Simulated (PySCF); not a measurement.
# Np⁷⁵⁺: ionisation energy

Np⁷⁵⁺ [Ar] (1S) → Np⁷⁶⁺ [Ne] 3s2 3p5 (2P), as a difference of total energies. All numbers are calculated (PySCF 2.14, the spin-free X2C one-electron Hamiltonian (Gaussian nucleus), in an uncontracted even-tempered set (16 s from 26 bohr⁻², ratio 2.5; 13 p from 34 bohr⁻², ratio 2.5; 4 d from 130 bohr⁻², ratio 2.7; 4 f from 200 bohr⁻², ratio 2.7)). Correlated levels: outer shells: 1s2 frozen; virtual orbitals above 40 to 60 times the deepest correlated orbital energy dropped. The calculations carry no spin-orbit coupling.

```
                method  ionisation energy (eV)
                   UHF                 10291.7
    MP2 (outer shells)                 10293.1
SCS-MP2 (outer shells)                 10292.9
   CCSD (outer shells)                 10293.0
CCSD(T) (outer shells)                 10293.0
```

A first-order spin-orbit estimate (lowest level to lowest level, LS coupling) adds -316.4 eV.

Breit and QED terms and the two-electron picture change are absent.

For comparison: 9970 ± 100 eV (theoretical estimate listed by NIST; NIST Atomic Spectra Database, ionization energies).
